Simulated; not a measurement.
Spin states of NaF, started from a rough parent molecule geometry. Each multiplicity (1, 3) was relaxed separately, from its own r2SCANh/def2-TZVP geometry; that of the singlet:

```xyz
2

Na    -0.5222    -0.4119    -0.6940
F      0.5222     0.4119     0.6940
```

Charge 0. Energies are electronic, without zero-point terms. Runs at multiplicity 5 are not shown (unconverged, doubtful or too high), so this orders the listed states alone. The multiplicity alone is fixed; the spatial state is the one that the search reached.

Results with frozen-core CCSD(T)/def2-TZVP (restricted for the singlet, unrestricted otherwise):

```tsv
state	ΔE (kcal/mol)	<S²> of the reference	point group	bonding	Hessian
singlet	0.0	0.00	C∞v	same bonds	minimum
triplet	106.8	2.00	C∞v	separated Na + F (closest contact Na···F 5.5 Å), [F].[Na]	shallow minimum of a very loose contact (lowest mode 8 cm⁻¹)
```

- singlet: Bond lengths (Å): Na1–F2 1.921.
- triplet: Shortest distance (Å): Na1···F2 5.46.

Frozen core orbitals: 2, fewer than the noble-gas cores hold.
triplet: Which piece holds the spin is not read from the run.
triplet: Distances between the pieces and their soft modes are only loosely converged.
